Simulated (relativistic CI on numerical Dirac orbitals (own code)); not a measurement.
## Pa87+: sensitivity of the levels to the model

Base calculation: Dirac-Coulomb-Breit CI, separate exchange-only KLI orbitals for each configuration, model QED (radiative potential, 1s self-energy scaled to tabulated hydrogen-like ionisation energies), unscaled Slater integrals.

Configuration list (outside the closed core 1s2): 2s2, 2s 2p, 2p2, 2p 3s, 2p 3p, 2s 3s, 2s 3p, 2s 3d, 2s 4s, 2s 4p, 2s 4d, 2s 4f, 3s2, 3s 3p, 3p2. Levels of other configurations are missing.

Variants: (1) P86 correlation estimate; (2) configuration mixing switched off; (3) one mean potential for all configurations. Shifts of the energy above 2s2 1S_0, in eV, for the lowest level and the first level of each name with at least 55 % of one term (blank where a level changes its place among those of its configuration and J or its character, or is not in the variant):

```csv
Level,Base,Δ(1),Δ(2),Δ(3)
2s2 1S_0,0.0,0.0,0.0,0.0
2s 2p 3P°_0,257.0,-0.2,-11.7,+0.2
2s 2p 3P°_1,297.2,-0.2,-11.7,+0.2
2p2 3P_0,703.2,-0.5,-21.2,+1.0
2s 2p 3P°_2,4167.9,-0.2,-12.1,+0.2
2s 2p 1P°_1,4288.6,-0.2,-12.0,+0.2
2p2 3P_1,4553.4,-0.5,-12.0,+0.8
2p2 1D_2,4570.0,-0.5,-11.7,+0.7
2p2 3P_2,8485.7,-0.5,-12.0,+0.5
2p2 1S_0,8576.6,-0.5,-13.8,+0.5
2s 3s 3S_1,18052.2,+1.0,-11.3,-0.6
2s 3s 1S_0,18102.6,+1.0,-8.1,-0.4
2s 3p 3P°_1,18165.6,+1.0,-10.6,-0.4
2s 3p 3P°_0,18168.0,+1.0,-12.3,-0.4
2p 3s 3P°_0,18361.9,+0.6,-12.3,-0.3
2p 3s 3P°_1,18365.1,+0.6,-12.9,-0.2
2p 3p 3D_1,18428.4,+0.7,-11.9,-0.2
2p 3p 3P_0,18509.3,+0.7,-16.2,+0.5
2s 3p 3P°_2,19327.4,+1.0,-12.2,-0.4
2s 3p 1P°_1,19336.8,+1.0,-12.7,-0.4
2s 3d 3D_1,19368.2,+1.2,-12.5,-0.8
2s 3d 3D_2,19373.4,+1.2,-11.8,-0.8
```

At this charge energies of transitions that change n are usually good to better than 1 %, and those within a shell (Δn = 0) to a few per cent.

Ionisation energy from the two ground configurations alone: base 31515.4 eV. The NIST ASD value (theoretical) is 31520 eV.

LS names give the leading component of a level, which can be under half, so a name can repeat, a term be missing and a line seem to break the LS rules.

Time and hardware: 4 timed runs behind this took 0.76 to 0.91 s of wall time each, on one thread (processor not recorded).
